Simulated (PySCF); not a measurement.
**Frontier orbitals and the lowest excitations**

C4H3NO2S.
Structure used (PBE0-D3(BJ)/def2-SVP), in Å, numbered top down from 1:
```xyz
11
C4H3NO2S angstrom
O      2.430    1.473   -0.798
N      2.009    0.349   -0.613
O      2.636   -0.678   -0.747
C      0.638    0.234   -0.203
C     -0.036   -0.928    0.078
C     -1.375   -0.659    0.449
C     -1.662    0.687    0.432
S     -0.322    1.649   -0.025
H      0.436   -1.908    0.013
H     -2.103   -1.425    0.719
H     -2.611    1.166    0.670
```

Method: TDDFT CAM-B3LYP/def2-SVPD, vertical, gas phase, core orbitals frozen in the response (PySCF 2.14.0, density-fitted response routines).

Kohn–Sham orbitals with the atoms that hold most of them (Löwdin shares over 4%, at most four atoms; ? is withheld):

```csv
orbital,ε (eV),atoms
LUMO+2,0.82,"S8 66%, H11 9%, C7 8%, C4 6%"
LUMO+1,0.60,"C6 19%, C7 18%, S8 15%, N2 13%"
LUMO,-1.79,"N2 22%, O3 18%, O1 18%, C5 11%"
HOMO,?,?
HOMO-1,-9.46,?
HOMO-2,-10.43,"O3 44%, O1 43%, N2 5%"
HOMO-3,-10.80,"O1 43%, O3 42%, N2 13%"
```

Which atoms hold the HOMO-1, and with what shares?

S8 (bonded to 2 C) 42%; C5 (bonded to 2 C and H) 22%; C6 (bonded to 2 C and H) 13%; C4 (bonded to C, N and S) 10%. By element: carbon 45% or more, sulfur 42%.

Which atoms hold the HOMO, and with what shares?

C7 (bonded to C, S and H) 26%; C4 (bonded to C, N and S) 25%; C6 (bonded to 2 C and H) 20%; C5 (bonded to 2 C and H) 8%.

What is the HOMO energy, and the HOMO–LUMO gap?

ε(HOMO) = -9.18 eV; the gap is 7.39 eV (0.2714 hartree).

The HOMO–LUMO gap is 7.39 eV. Where does the response calculation put the lowest singlet, and from which orbitals?

S1 is at 4.10 eV (f = 0.0002), 3.29 eV below the gap, made of HOMO-2→LUMO (89%), HOMO-2→LUMO+1 (8%). Its leading pair isn't HOMO and LUMO; the energies of that pair differ by 8.64 eV. Without the coupling terms of the response equations the lowest excitation would equal the gap.

Give energy, strength and leading configuration of S1, S2 and S4, and follow the Löwdin shares of the leading atoms from the occupied to the empty orbital.

- S1 (4.10 eV, f 0.0002), HOMO-2→LUMO (89%): O3 44% → 18%, O1 43% → 18%, N2 5% → 22%
- S2 (4.57 eV, f 0.187), HOMO→LUMO (92%): C7 26% → at most 11%, C4 25% → at most 11%, N2 at most 9% → 22%, O3 at most 9% → 18%
- S4 (4.86 eV, f 0.079), HOMO-1→LUMO (94%): S8 42% → at most 11%, C5 22% → 11%, N2 at most 10% → 22%, O3 at most 10% → 18%

Löwdin shares depend on the basis, the more so with diffuse functions.

Cost: the TDDFT CAM-B3LYP/def2-SVPD run behind this (11 atoms in its input) took 44 s (wall time) on one thread of Arm Neoverse V1, with a peak memory of 0.99 GiB. The host was shared with other jobs, which can slow a run.
